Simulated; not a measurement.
One change: `[NH2][AlH][CH2]Br` becomes `[NH2][AlH][CH2][SiH2]Cl`.

PBE0-D4/def2-TZVP geometries, multiplicity 1. Each molecule was computed in one conformer, which needn't be the lowest.

Scalar relativity is left out up to krypton.

```json
{"property": "HOMO energy (B3LYP/def2-TZVPP) / eV", "`[NH2][AlH][CH2]Br`": "-7.07"}
{"property": "LUMO energy (B3LYP/def2-TZVPP) / eV", "`[NH2][AlH][CH2]Br`": "-0.93"}
{"property": "size of the dipole moment (B3LYP/def2-TZVPP) / D", "`[NH2][AlH][CH2]Br`": "1.87"}
{"property": "size of the dipole moment (ωB97M-V/def2-TZVPP) / D", "`[NH2][AlH][CH2]Br`": "1.88"}
{"property": "LUMO energy (PBE/def2-TZVPP) / eV", "`[NH2][AlH][CH2]Br`": "-1.60"}
{"property": "LUMO energy (PBE0/def2-TZVPP) / eV", "`[NH2][AlH][CH2]Br`": "-0.68"}
```

Q: Give the same properties after the change, and the shifts. (Best estimate.)

A: The calculation gave: 
```
                                          property  `[NH2][AlH][CH2][SiH2]Cl`  shift
               HOMO energy (B3LYP/def2-TZVPP) / eV                      -7.27  -0.20
               LUMO energy (B3LYP/def2-TZVPP) / eV                      -0.70   0.23
  size of the dipole moment (B3LYP/def2-TZVPP) / D                       1.05  -0.82
size of the dipole moment (ωB97M-V/def2-TZVPP) / D                       1.05  -0.83
                 LUMO energy (PBE/def2-TZVPP) / eV                      -1.26   0.34
                LUMO energy (PBE0/def2-TZVPP) / eV                      -0.49   0.19
```

With PBE0 the HOMO falls by 0.20 eV and the LUMO rises by 0.19 eV, so the gap widens by about 0.39 eV. PBE moves the HOMO by -0.20 eV and ωB97M-V by -0.33 eV. Dipoles are sizes alone; their direction can turn.

B3LYP here is the variant with VWN-RPA as its local correlation; programs differ in this.

Spin–orbit coupling is left out; it splits and shifts lone-pair levels of the heavy atoms by tenths of an eV.

Positive LUMOs are unbound, so they and the gaps depend on the basis.

Wall times of runs on species here (9 to 12 atoms): PBE0-D4/def2-TZVPP single point (2 runs), 1.9 to 3.1 s each; B97M-V/def2-TZVPP single point, 5 s; wB97M-V/def2-TZVPP single point (2 runs), 6.5 to 11 s each; PBE0-D4/def2-TZVP relaxation (2 runs), 14 to 61 s each; PBE0-D4/def2-TZVP vibrational analysis, 77 s. They ran on 4 threads of Intel Xeon Platinum 8488C (where recorded). Some hosts were shared, and the program was a development build.
